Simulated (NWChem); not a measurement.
System: C$_{2}$H$_{9}$BO; SMILES of its parts B(C)C.O

NWChem input:

```
start job
memory heap 200 mb stack 900 mb global 1100 mb
geometry units angstroms
  B     -0.362905     0.216852     0.312837
  H     -1.288749     0.182051     1.050046
  C      1.056170     0.570941     1.007315
  H      1.267644    -0.044691     1.884283
  H      1.059482     1.601849     1.351927
  H      1.903927     0.471382     0.326530
  C     -0.619438     0.946564    -1.102378
  H     -0.827320     2.003500    -0.956064
  H     -1.475628     0.530423    -1.630991
  H      0.239893     0.889501    -1.773284
  O     -0.183017    -1.442029    -0.134664
  H      0.350752    -1.791561     0.587480
  H      0.363419    -1.361247    -0.925014
end
basis spherical
  * library def2-svp
end
dft
  xc xpbe96 cpbe96
  disp vdw 4
  iterations 150
end
driver
  maxiter 120
end
task dft optimize
task dft freq
```

Excerpt of the output:

```
             Northwest Computational Chemistry Package (NWChem) 7.3.0
             --------------------------------------------------------

 C1  symmetry detected

                             Geometry "geometry" -> ""
                             -------------------------

 Output coordinates in angstroms (scale by  1.889725989 to convert to a.u.)

  No.       Tag          Charge          X              Y              Z
 ---- ---------------- ---------- -------------- -------------- --------------
    1 B                    5.0000     0.12779469    -0.06286092    -0.51652651
    2 H                    1.0000     0.00935498    -0.00909606    -1.69336834
    3 C                    6.0000     1.14495819     1.02269138     0.12254094
    4 H                    1.0000     0.94563166     2.04306611    -0.21197546
    5 H                    1.0000     2.16699321     0.80024440    -0.17326552
    6 H                    1.0000     1.13517045     1.02935859     1.21429727
    7 C                    6.0000     0.24482462    -1.54424635     0.11030958
    8 H                    1.0000     1.15561241    -2.03212664    -0.22758811
    9 H                    1.0000    -0.58248703    -2.18515324    -0.19045637
   10 H                    1.0000     0.27974076    -1.54379641     1.20145644
   11 O                    8.0000    -1.41988359     0.46960256     0.03635465
   12 H                    1.0000    -1.32118742     1.42811877     0.02742962
   13 H                    1.0000    -1.40743058     0.15619841     0.94816270

 Effective nuclear repulsion energy (a.u.)     126.6808957844

                                Z-matrix (autoz)
                                --------

 Units are Angstrom for bonds and degrees for angles

[...]

      ----------------------
      Optimization converged
      ----------------------

  Step       Energy      Delta E   Gmax     Grms     Xrms     Xmax
  ---- ---------------- -------- -------- -------- -------- --------
@   25    -181.32682468 -2.6D-07  0.00003  0.00001  0.00061  0.00139
                                     ok       ok       ok       ok

                                Z-matrix (autoz)
                                --------

 Units are Angstrom for bonds and degrees for angles

[...]

 Rotational Constants
 --------------------
 A=   0.230026 cm-1  (  0.330948 K)
 B=   0.222347 cm-1  (  0.319901 K)
 C=   0.131195 cm-1  (  0.188755 K)

 Temperature                      =   298.15K
 frequency scaling parameter      =   1.0000

 Zero-Point correction to Energy  =   68.228 kcal/mol  (  0.108728 au)
 Thermal correction to Energy     =   72.671 kcal/mol  (  0.115809 au)
 Thermal correction to Enthalpy   =   73.263 kcal/mol  (  0.116753 au)

 Total Entropy                    =   78.071 cal/mol-K
   - Translational                =   38.182 cal/mol-K (mol. weight =  60.0746)
   - Rotational                   =   24.978 cal/mol-K (symmetry #  =        1)
   - Vibrational                  =   14.911 cal/mol-K

 Cv (constant volume heat capacity) =   25.003 cal/mol-K
   - Translational                  =    2.979 cal/mol-K
   - Rotational                     =    2.979 cal/mol-K
   - Vibrational                    =   19.044 cal/mol-K

[normal modes left out]

 ----------------------------------------------------------------------------
 Normal Eigenvalue ||           Projected Infra Red Intensities
  Mode   [cm**-1]  || [atomic units] [(debye/angs)**2] [(KM/mol)] [arbitrary]
 ------ ---------- || -------------- ----------------- ---------- -----------
    1       -0.000 ||    0.004303           0.099         4.194       1.330
    2       -0.000 ||    0.001459           0.034         1.422       0.451
    3        0.000 ||    0.001592           0.037         1.552       0.492
    4        0.000 ||    0.001379           0.032         1.345       0.426
    5        0.000 ||    0.000647           0.015         0.630       0.200
    6        0.000 ||    0.004169           0.096         4.065       1.289
    7      126.710 ||    0.061413           1.417        59.869      18.986
    8      188.650 ||    0.000965           0.022         0.940       0.298
    9      218.639 ||    0.001097           0.025         1.070       0.339
   10      261.703 ||    0.022409           0.517        21.846       6.928
   11      264.197 ||    0.000381           0.009         0.371       0.118
   12      333.442 ||    0.000881           0.020         0.859       0.272
   13      389.944 ||    0.080323           1.853        78.303      24.832
   14      622.881 ||    0.193381           4.461       188.517      59.785
   15      659.611 ||    0.002988           0.069         2.913       0.924
   16      734.036 ||    0.000712           0.016         0.695       0.220
   17      739.109 ||    0.002090           0.048         2.037       0.646
   18      753.092 ||    0.038084           0.879        37.126      11.774
   19      875.256 ||    0.003507           0.081         3.419       1.084
   20      952.087 ||    0.015196           0.351        14.814       4.698
   21     1009.202 ||    0.008314           0.192         8.105       2.570
   22     1042.037 ||    0.113425           2.617       110.573      35.066
   23     1139.521 ||    0.067371           1.554        65.677      20.828
   24     1267.636 ||    0.017044           0.393        16.616       5.269
   25     1275.882 ||    0.074836           1.727        72.954      23.136
   26     1386.723 ||    0.001139           0.026         1.110       0.352
   27     1391.706 ||    0.000151           0.003         0.147       0.047
   28     1403.118 ||    0.003325           0.077         3.241       1.028
   29     1407.035 ||    0.002896           0.067         2.824       0.895
   30     1570.538 ||    0.061623           1.422        60.073      19.051
   31     2423.421 ||    0.191025           4.407       186.220      59.056
   32     2927.235 ||    0.026628           0.614        25.958       8.232
   33     2937.000 ||    0.027852           0.643        27.151       8.611
   34     3000.649 ||    0.045899           1.059        44.744      14.190
   35     3017.823 ||    0.028038           0.647        27.333       8.668
   36     3028.643 ||    0.023609           0.545        23.016       7.299
   37     3046.439 ||    0.023692           0.547        23.096       7.325
   38     3628.734 ||    0.024859           0.574        24.234       7.685
   39     3726.254 ||    0.082798           1.910        80.715      25.597
 ----------------------------------------------------------------------------
```

Level: PBE-D3(BJ)/def2-SVP.
